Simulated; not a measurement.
Reactions of C$_{4}$H$_{6}$F$_{4}$ (`CC(F)C(F)C(F)F`).

Program: an electronic-structure code. Geometries: PBE0-D4/def2-TZVP. ΔE: electronic, gas phase. CCSD(T)/CBS is the MP2 limit (def2-TZVPP, def2-QZVPP) plus CCSD(T) − MP2 in def2-TZVPP, frozen cores. This one scheme is used for every species. For Ga outer-core shells are correlated without core-valence functions, which leaves a few kJ/mol of doubt a bond. Scalar relativity is left out up to krypton. One conformer a species, not always the lowest.

```tsv
reaction	CCSD/CBS(def2) (kJ/mol)	CCSD(T)/CBS(def2) (kJ/mol)
`C[C@H](F)[C@H](F)C(F)F` + `OCF` → `FCOC(F)C(F)F` + `CCF`	22	23
`C[C@H](F)[C@H](F)C(F)F` + `BO` → `BOC(C)F` + `FCC(F)F`	19	21
`C[C@H](F)[C@H](F)C(F)F` + `CC(O)F` → `CC(F)OC(F)F` + `CC(F)CF`	2	2
`C[C@H](F)[C@H](F)C(F)F` + `[NH2][GaH][OH]` → `CC(F)[O][GaH][NH2]` + `FCC(F)F`	9	9
```

Largest T1 diagnostic: 0.014, for `[NH2][GaH][OH]`.

Wall times of runs on species here: PBE0-D4/def2-TZVP vibrational analysis (9 runs), 13 s to 3.9 min each. They ran on 2 to 4 threads of AMD EPYC 7R13 or Intel Xeon at 2.5 GHz (where recorded), plus one NVIDIA H100 GPU for 2 of the runs. Some shared hosts and GPUs; development build.
